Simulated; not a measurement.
Mulliken charges of `NC1=C[SiH2]O1` from ωB97M-V/def2-TZVPP (PBE0-D4/def2-TZVP geometry).

| atom | x (Å) | y (Å) | z (Å) | charge (e) |
| --- | --- | --- | --- | --- |
| N1 | -1.165 | 0.264 | -1.445 | -0.245 |
| C2 | -0.326 | 0.054 | -0.406 | 0.407 |
| C3 | -0.385 | -0.699 | 0.729 | -0.480 |
| Si4 | 1.291 | -0.082 | 0.995 | 0.455 |
| O5 | 0.885 | 0.690 | -0.495 | -0.426 |
| H6 | -2.130 | 0.015 | -1.325 | 0.140 |
| H7 | -0.972 | 1.065 | -2.022 | 0.147 |
| H8 | -1.187 | -1.318 | 1.088 | 0.095 |
| H9 | 1.592 | 0.920 | 2.050 | -0.048 |
| H10 | 2.480 | -0.958 | 0.833 | -0.046 |

Q: By hand: the dipole of these point charges (1 e Å = 4.8032 D).

A: Σ q r = (-0.196, -0.005, -0.014) e Å, of length 0.197 e Å = 0.95 D.

Q: How does the dipole of the full density compare? (Estimate.)

A: The calculation gave: (-0.405, 0.066, -0.117) e Å, 2.05 D; the point charges give 0.46 times that, at 16° from its direction.

Point charges leave out the atoms' own dipoles, such as those of lone pairs, and Mulliken's split depends on the basis, so the two needn't agree.

Wall-clock times of runs on this molecule (10 atoms): PBE0-D4/def2-TZVPP single point, 2.9 s; B97M-V/def2-TZVPP single point, 5.5 s; PBE0-D4/def2-TZVP relaxation, 22 s; PBE0-D4/def2-TZVP vibrational analysis, 2.3 min. They ran on 4 threads of virtual AMD Turin. The hosts were shared, so the times are rough. The program was a development build.
